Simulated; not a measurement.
Consider the redistribution: `BC(C)CO` + `B[S][AlH2]` → `BSB` + `C[CH]([AlH2])CO`.

Gas-phase electronic energies from the program, PBE0-D4/def2-TZVP geometries. CCSD(T)/CBS is the MP2 limit (def2-TZVPP, def2-QZVPP) plus CCSD(T) − MP2 in def2-TZVPP, frozen cores. Functionals use def2-TZVPP. B3LYP here is the variant with VWN-RPA as its local correlation; programs differ in this. One conformer a species, not always the lowest. Close contacts that the SMILES don't draw, and that count in the energies: O···B 1.76 Å in `BC(C)CO`.

```csv
level,ΔE (kcal/mol),difference from CCSD(T)/CBS
PBE-D4,15.4,1.3
r2SCAN-D4,15.2,1.1
PBE0-D4,15.4,1.3
B3LYP-D4,12.7,-1.4
ωB97X-V,14.7,0.6
ωB97M-V,15.3,1.2
B2PLYP,13.4,-0.7
PBE,15.3,1.2
r2SCAN,15.2,1.1
PBE0,15.4,1.3
B3LYP,12.5,-1.6
HF/def2-TZVPP,9.6,-4.5
MP2/def2-TZVPP,15.3,1.2
SCS-MP2/def2-TZVPP,14.3,0.2
CCSD/def2-TZVPP,14.2,0.1
CCSD(T)/def2-TZVPP,14.9,0.8
HF/def2-QZVPP,9.3,-4.8
MP2/def2-QZVPP,14.8,0.7
SCS-MP2/def2-QZVPP,13.8,-0.3
HF/CBS(def2),9.3,-4.8
MP2/CBS(def2),14.6,0.5
CCSD/CBS(def2),13.5,-0.6
CCSD(T)/CBS,14.1,0
```

Largest T1 diagnostic among the species: 0.014.

In def2-TZVPP, CCSD(T) changes the Hartree–Fock value by +5.2 kcal/mol (the triples alone add +0.7 kcal/mol) and MP2 changes it by +5.6 kcal/mol.

CCSD(T)/CBS has its own doubt, a few kJ/mol and more with outer-core shells, so smaller differences from it don't rank the levels.

Wall-clock times of runs on species here (7 to 14 atoms): PBE-D4/def2-TZVPP single point (4 runs), 1.6 to 3.1 s each; r2SCAN-D4/def2-TZVPP single point (4 runs), 3 to 5.5 s each; MP2/def2-QZVPP single point (4 runs), 8.5 to 34 s each; CCSD(T)/def2-TZVPP single point (4 runs), 13 s to 4.2 min each. They ran on 2 to 4 threads of Arm Neoverse V1 or Arm Neoverse V2. The hosts were shared, so the times are rough. The program was a development build.
